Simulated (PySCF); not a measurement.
Structure problem from calculated spectra and properties.

Elements present: C, Cl, H, O and P. Monoisotopic mass: 191.9743 u.

| Property | Result |
| --- | --- |
| NMR, other nuclei | isotropic shieldings of nuclei other than C and H, by class: 187 (1 O), 212 (2 O), 300 (1 P), 699 (1 Cl) ppm [GIAO PBE0/pcSseg-1] |
| 13C NMR | chemical shifts (computed TMS as zero) by class: 150.5 (1 C), 136.9 (2 C), 134.3 (1 C), 134.3 (2 C) ppm [GIAO PBE0/pcSseg-1] |
| Dipole | 0.80 D [PBE0/pcSseg-1] |
| 1H NMR | chemical shifts (computed TMS as zero) by class: 8.01 (2 H), 7.69 (2 H), 3.49 (2 H) ppm [GIAO PBE0/pcSseg-1] |
| Rotational structure | rotational constants A, B, C: 2.541, 0.388, 0.364 GHz [GFN2-xTB] |

Electronic properties: PySCF, gas phase, density fitting. Levels stand in brackets. One conformer (not necessarily the lowest) at the GFN2-xTB geometry, without solvent, vibrations or thermal averaging. GFN2-xTB frequencies show an imaginary mode (99i cm⁻¹), so this geometry is no minimum at that level. Each NMR value is the plain mean over a class of atoms that symmetry, rotation or inversion makes alike.

Question: Which formula fits the mass and the elements?

Answer: C6H6ClO3P (calculated 191.9743). No other formula that holds each of these elements comes within 0.0003 u with a fitting electron parity and a possible valence count.

Question: Propose a structure and show how it fits.

Answer: Numbering: `[O:1]=[P:2]([OH:3])([OH:4])[c:5]1[cH:6][cH:7][c:8]([Cl:9])[cH:10][cH:11]1`. 6 carbons fall into 4 classes; from least to most shielded: aromatic C–Cl carbon [C8] (150.5 ppm), aromatic CH carbon [C6/C11] (136.9 ppm, 2 C), substituted aromatic carbon [C5] (134.3 ppm), aromatic CH carbon [C7/C10] (134.3 ppm, 2 C). Hydrogen classes from least to most shielded: 2 H on 2 aromatic CH carbons, C6/C11 (8.01 ppm), 2 H on 2 aromatic CH carbons, C7/C10 (7.69 ppm), 2 H on 2 hydroxyl oxygens, O3/O4 (3.49 ppm). The other shieldings belong to: 187 ppm, phosphoryl oxygen [O1]; 212 ppm, hydroxyl oxygen [O3/O4]; 300 ppm, phosphoryl phosphorus [P2]; 699 ppm, aryl chlorine [Cl9]. The optimised geometry has point group Cs and is an asymmetric top. Structure: `O=P(O)(O)C1=CC=C(Cl)C=C1`. The assignments are read from this structure; whether some other isomer fits the data as well wasn't checked.

Conformer computed: `[O:1]=[P:2]([OH:3])([OH:4])[c:5]1[cH:6][cH:7][c:8]([Cl:9])[cH:10][cH:11]1`: O1–P2–C5–C6 0°, H–O3–P2–O1 1°, H–O4–P2–O1 -3°.

The PBE0/pcSseg-1 NMR shielding run behind this (17 atoms in its input) needed 58 s of wall time on one thread (processor not recorded).
